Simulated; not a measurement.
Reaction (ligand exchange at the Si–C bond): `F[SiH](F)/C=C\[SiH3]` + `[NH2][SbH2]` → `[SiH3][NH][SbH2]` + `C=C[SiH](F)F`

Gas-phase electronic energies from the program, PBE0-D4/def2-TZVP geometries. CCSD(T)/CBS is the MP2 limit (def2-TZVPP, def2-QZVPP) plus CCSD(T) − MP2 in def2-TZVPP, frozen cores. Elements past krypton have def2 core potentials. For Sb outer-core shells are correlated without core-valence functions, which leaves a few kJ/mol of doubt a bond. One conformer a species, not always the lowest.

`F[SiH](F)/C=C\[SiH3]`:

Z-matrix (Å, degrees):
```
Si
F 1 1.589
C 1 1.850 2 111.1
F 1 1.590 2 106.9 3 116.2
H 1 1.475 2 107.8 3 -128.1
C 3 1.338 1 126.3 2 -64.1
H 3 1.092 1 115.4 2 116.4
Si 6 1.868 3 125.8 1 0.8
H 6 1.091 3 117.7 1 -179.6
H 8 1.486 6 109.2 3 -5.1
H 8 1.486 6 109.7 3 -125.3
H 8 1.486 6 110.1 3 115.3
```

`[NH2][SbH2]`:

```xyz
6

N    -0.025   -0.251   -1.023
Sb   -0.454   -0.516    0.949
H     0.509    0.585   -1.219
H     0.483   -1.043   -1.396
H     0.884    0.317    1.646
H    -1.396    0.909    1.043
```

`[SiH3][NH][SbH2]`:

```xyz
9

Si    0.402   -0.677    0.934
N    -0.925   -0.125   -0.010
Sb   -0.819    1.127   -1.602
H     1.342   -1.564    0.187
H    -0.120   -1.436    2.104
H     1.184    0.501    1.395
H    -1.773   -0.669    0.001
H     0.651    0.507   -2.244
H     0.057    2.337   -0.764
```

`C=C[SiH](F)F`:

Z-matrix (Å, degrees):
```
Si
C 1 1.838
F 1 1.589 2 110.2
F 1 1.590 2 108.6 3 -117.6
H 1 1.476 2 115.1 3 121.1
C 2 1.331 1 122.2 3 122.3
H 2 1.089 1 119.1 3 -58.4
H 6 1.086 2 121.7 1 -0.8
H 6 1.086 2 122.1 1 179.5
```

```json
{"species": "`F[SiH](F)/C=C\\[SiH3]`", "MP2/def2-QZVPP energy (Eh)": "-857.41747"}
{"species": "`[NH2][SbH2]`", "MP2/def2-QZVPP energy (Eh)": "-296.88426"}
{"species": "`[SiH3][NH][SbH2]`", "MP2/def2-QZVPP energy (Eh)": "-587.15626"}
{"species": "`C=C[SiH](F)F`", "MP2/def2-QZVPP energy (Eh)": "-567.17318"}
```

Problem. Work out ΔE.

Solution. ΔE = (-587.15626) + (-567.17318) − (-857.41747) − (-296.88426) = -0.02771 Eh = -72.8 kJ/mol. CCSD(T)/CBS gives -69.0 kJ/mol.

Largest T1 diagnostic among the species: 0.013.

From PBE to PBE0 (25 % exact exchange), in def2-TZVPP and without D4, ΔE moves by −5.8 kJ/mol. In def2-TZVPP, CCSD(T) changes the Hartree–Fock value by +12.9 kJ/mol (the triples alone add +2.2 kJ/mol) and MP2 changes it by +9.4 kJ/mol.

Wall times of runs on species here (6 to 12 atoms): PBE0-D4/def2-TZVPP single point (4 runs), 1.1 to 4.4 s each on 2 threads, plus one NVIDIA H100 GPU for one of the runs; MP2/def2-QZVPP single point (4 runs), 3.5 to 32 s each on 2 threads, plus one NVIDIA H100 GPU for one of the runs; PBE0-D4/def2-TZVP relaxation (4 runs), 15 to 66 s each on 2 threads, plus one NVIDIA H100 GPU for one of the runs; CCSD(T)/def2-TZVPP single point (4 runs), 3.4 s to 3.7 min each on 2 threads, plus one NVIDIA H100 GPU for one of the runs; PBE0-D4/def2-TZVP vibrational analysis (3 runs), 32 s to 3.5 min each on 2 threads. They ran on various AMD EPYC, Arm Neoverse and Intel Xeon processors (where recorded). Some hosts and some GPUs were shared with other jobs. The program was a development build.
